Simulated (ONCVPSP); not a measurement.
# Pseudopotential generation for astatine (At): ONCV, PBEsol, scalar-relativistic.

Input for ONCVPSP 4.0.1:

```
# ATOM AND REFERENCE CONFIGURATION
# atsym  z   nc   nv     iexc    psfile
  At 85.00   13    2  -116133      upf
#
#   n    l    f
    1    0    2.00
    2    0    2.00
    2    1    6.00
    3    0    2.00
    3    1    6.00
    3    2   10.00
    4    0    2.00
    4    1    6.00
    4    2   10.00
    4    3   14.00
    5    0    2.00
    5    1    6.00
    5    2   10.00
    6    0    2.00
    6    1    5.00
#
# PSEUDOPOTENTIAL AND OPTIMIZATION
# lmax
    2
#
#   l,   rc,      ep,       ncon, nbas, qcut
    0    1.70    0.00    3    8    3.60
    1    1.70    0.00    4    7    3.90
    2    1.95    0.16    3    7    4.50
#
# LOCAL POTENTIAL
# lloc, lpopt,  rc(5),   dvloc0
    1    5    1.70    0.00
#
# VANDERBILT-KLEINMAN-BYLANDER PROJECTORs
# l, nproj, debl
    0    1    3.10
    1    0    2.80
    2    3    2.20
#
# MODEL CORE CHARGE
# icmod, fcfact, rcfact
    3    2.00    1.50
#
# LOG DERIVATIVE ANALYSIS
# epsh1, epsh2, depsh
   -2.00    5.00    0.02
#
# OUTPUT GRID
# rlmax, drl
    6.00    0.01
#
# TEST CONFIGURATIONS
# ncnf
    4
# nvcnf
#   n    l    f
    2
    6    0    2.00
    6    1    4.00
#
    2
    6    0    2.00
    6    1    3.00
#
    2
    6    0    2.00
    6    1    2.00
#
    2
    6    0    2.00
    6    1    4.50
#
```

Command:

```bash
oncvpsp.x < At.dat > At.out
```

Resulting log (shortened: citation, most of the input echo, consistency checks and plot data are left out):

```
ONCVPSP  (Optimized Norm-Conservinng Vanderbilt PSeudopotential)
scalar-relativistic version 4.0.1

#   n    l    f        energy (Ha)
    1    0    2.00    -3.5247221E+03
    2    0    2.00    -6.3900074E+02
    2    1    6.00    -5.4334148E+02
    3    0    2.00    -1.5590120E+02
    3    1    6.00    -1.2877427E+02
    3    2   10.00    -1.0241225E+02
    4    0    2.00    -3.6704663E+01
    4    1    6.00    -2.7823662E+01
    4    2   10.00    -1.7951530E+01
    4    3   14.00    -7.1486725E+00
    5    0    2.00    -6.8545961E+00
    5    1    6.00    -4.2915301E+00
    5    2   10.00    -1.4552240E+00
    6    0    2.00    -7.1423408E-01
    6    1    5.00    -2.4596091E-01

Reference configufation results
  iterations    25
  all-electron total energy (Ha)   -2.28619915D+04

Begin loop to  construct optimized pseudo wave functions
and semi-local pseudopoentials for all angular momenta

Calculating optimized projector #   1

 for l=   0

    Fraction of norm inside rc  0.369810
    Optimizing pswf for qcut=   3.60 a_B^-1,  ecut=   6.47 Ha
    Residual kinetic energy error=  5.56D-03 Ha

    Energy error per electron        Cutoff
         Ha          eV             Ha
         0.01000     0.27211        5.80
         0.00100     0.02721       21.35
         0.00010     0.00272       64.10
         0.00001     0.00027      112.43

Calculating optimized projector #   1

 for l=   1

    Fraction of norm inside rc  0.139211
    Optimizing pswf for qcut=   3.89 a_B^-1,  ecut=   7.58 Ha
    Residual kinetic energy error=  9.08D-03 Ha

    Energy error per electron        Cutoff
         Ha          eV             Ha
         0.01000     0.27211        5.68
         0.00100     0.02721       45.73
         0.00010     0.00272       54.89
         0.00001     0.00027       91.19

   Wellstate for l =  2  n =  6
     eigenvalue =   0.1600
     asymptotic potential =   0.6600
     half-point radius =  7.1481

   Wellstate for l =  2  n =  7
     eigenvalue =   2.3600
     asymptotic potential =   2.8600
     half-point radius =  3.2690

   Wellstate for l =  2  n =  8
     eigenvalue =   4.5600
     asymptotic potential =   5.0600
     half-point radius =  3.3419

Calculating optimized projector #   1

 for l=   2

    Fraction of norm inside rc  0.039016
    Optimizing pswf for qcut=   4.51 a_B^-1,  ecut=  10.16 Ha
    Residual kinetic energy error=  1.31D-02 Ha

    Energy error per electron        Cutoff
         Ha          eV             Ha
         0.01000     0.27211       11.20
         0.00100     0.02721       52.44
         0.00010     0.00272       62.97
         0.00001     0.00027       92.41

Calculating optimized projector #   2

 for l=   2

    Fraction of norm inside rc  0.216991
    Optimizing pswf for qcut=   4.51 a_B^-1,  ecut=  10.16 Ha
    Residual kinetic energy error=  1.15D-01 Ha

    Energy error per electron        Cutoff
         Ha          eV             Ha
         0.01000     0.27211       64.89
         0.00100     0.02721       81.64
         0.00010     0.00272      106.77

Calculating optimized projector #   3

 for l=   2

    Fraction of norm inside rc  0.145892
    Optimizing pswf for qcut=   4.51 a_B^-1,  ecut=  10.16 Ha
    Residual kinetic energy error=  4.95D-01 Ha

    Energy error per electron        Cutoff
         Ha          eV             Ha
         0.01000     0.27211       44.61
         0.00100     0.02721      100.41
         0.00010     0.00272      126.94
         0.00001     0.00027      188.20

Construct Vanderbilt / Kleinmman-Bylander projectors

B matrix Hermiticity error, ll=   2
   1   2    1.1344E-04
   1   3   -2.0582E-04
   2   3    2.6458E-04

  Orthonormal projector coefficients  1.4459E+01 -1.4240E+01 -8.5620E+00

Model core correction analysis
  based on d2Exc/dn_idn_j

d2excae - all-electron derivatives

   -2.137056D-02   -1.592518D-02
   -1.592510D-02   -1.858094D-02

d2excps - pseudofunction derivatives with no core correction

   -3.484474D-02   -2.144805D-02
   -2.145014D-02   -2.065900D-02

rms 2nd derivative error    7.856526E-03

rmatch, rhocmatch    1.6901    1.1660

Teter function model core charge with specified parameters

d2excps - pseudofunction derivatives with core correction

   -2.542547D-02   -1.699472D-02
   -1.699498D-02   -1.825757D-02

rms 2nd derivative error    2.169989E-03

Pseudoatom total energy  -11.288011

Diagnostic tests using Vanderbilt-Kleinman-Bylander pseudopotentials
  1 or more projectors used as specified by nproj input data

   l    rcore       rmatch      e in        delta e   norm test  slope test

   0   1.7002256   1.7518481  -0.7142341   0.0000779   1.0000221   1.0018892

   1   1.7002256   1.7518481  -0.2459609   0.0000044   1.0000110   1.0000083

   2   1.9510128   2.0102497   0.1600000  -0.0004777   1.0000540   1.0000540
run_diag: lschvkbbe ERROR   2   3   2  60  2.36000000E+00  2.07400000E+00
   2   1.9510128   2.0102497   2.3600000  -0.2860000   0.9939677   1.6165812
run_diag: lschvkbbe ERROR   3   4   2  60  4.56000000E+00  4.05400000E+00
   2   1.9510128   2.0102497   4.5600000  -0.5060000   0.0533426   1.1039853

 Testing for bound ghosts
   n   l    E NL Schr. Eq   E Basis Diag.   E Cutoff

       0                       -1.754950     64.53  WARNING - GHOST(-)
   1   0       -0.714156       -0.712259     64.53

       2                       -1.447976    115.09  WARNING - GHOST(-)

 Testing for highly-localized positive-energy ghosts
       l    <radius>/rc     E Basis Diag.   E Cutoff

Test configuration 0

   n   l     f        eae           eps        diff
   1   0  2.0000-3524.72213535
   2   0  2.0000 -639.00074439
   2   1  6.0000 -543.34148394
   3   0  2.0000 -155.90119761
   3   1  6.0000 -128.77426620
   3   2 10.0000 -102.41224829
   4   0  2.0000  -36.70466288
   4   1  6.0000  -27.82366219
   4   2 10.0000  -17.95153008
   4   3 14.0000   -7.14867247
   5   0  2.0000   -6.85459609
   5   1  6.0000   -4.29153009
   5   2 10.0000   -1.45522405
   6   0  2.0000   -0.71423408   -0.71415622    7.79D-05
   6   1  5.0000   -0.24596091   -0.24595654    4.37D-06

    Total energies and differences
      AE_ref= -2.28619915D+04  AE_tst= -2.28619915D+04  dif=  0.00D+00
      PS_ref= -1.12880109D+01  PS_tst= -1.12880109D+01  dif=  3.55D-15
      PSP excitation error= -3.55D-15

Test configuration 1

   n   l     f        eae           eps        diff
   1   0  2.0000-3525.05645504
   2   0  2.0000 -639.33403153
   2   1  6.0000 -543.67485545
   3   0  2.0000 -156.23406634
   3   1  6.0000 -129.10714042
   3   2 10.0000 -102.74510559
   4   0  2.0000  -37.03721858
   4   1  6.0000  -28.15617840
   4   2 10.0000  -18.28399340
   4   3 14.0000   -7.48107845
   5   0  2.0000   -7.18604563
   5   1  6.0000   -4.62269898
   5   2 10.0000   -1.78494002
   6   0  2.0000   -1.02701380   -1.02766400   -6.50D-04
   6   1  4.0000   -0.53331150   -0.53400570   -6.94D-04

    Total energies and differences
      AE_ref= -2.28619915D+04  AE_tst= -2.28616049D+04  dif=  3.87D-01
      PS_ref= -1.12880109D+01  PS_tst= -1.09009764D+01  dif=  3.87D-01
      PSP excitation error= -4.40D-04

Test configuration 2

psatom: WARNING lschvkbb convergence error n,l,iter=   1   0  43
ea(ii),et,emin,emax -1.221518E+00 -1.235878E+00 -1.235878E+00 -1.235878E+00
run_config: WARNING for fully non-local PS atom, stg. 1
 WARNING no output for configuration 3

Test configuration 3

psatom: WARNING lschvkbb convergence error n,l,iter=   1   0  30
ea(ii),et,emin,emax -1.223017E+00 -1.245785E+00 -1.245785E+00 -1.245785E+00
run_config: WARNING for fully non-local PS atom, stg. 1
 WARNING no output for configuration 4

Test configuration 4

   n   l     f        eae           eps        diff
   1   0  2.0000-3524.88301580
   2   0  2.0000 -639.16121010
   2   1  6.0000 -543.50198428
   3   0  2.0000 -156.06149875
   3   1  6.0000 -128.93456980
   3   2 10.0000 -102.57254418
   4   0  2.0000  -36.86484424
   4   1  6.0000  -27.98382871
   4   2 10.0000  -18.11167612
   4   3 14.0000   -7.30879620
   5   0  2.0000   -7.01435288
   5   1  6.0000   -4.45118460
   5   2 10.0000   -1.61430305
   6   0  2.0000   -0.86591226   -0.86605345   -1.41D-04
   6   1  4.5000   -0.38536220   -0.38556584   -2.04D-04

    Total energies and differences
      AE_ref= -2.28619915D+04  AE_tst= -2.28618341D+04  dif=  1.57D-01
      PS_ref= -1.12880109D+01  PS_tst= -1.11305280D+01  dif=  1.57D-01
      PSP excitation error= -1.17D-04
```

Note: ghosts flagged at negative energy: s at -47.8 eV, d at -39.4 eV; no localised positive-energy state flagged. A true bound ghost makes a file unfit for plane-wave use.

The run took about 4.5 s on one core of a shared server CPU.
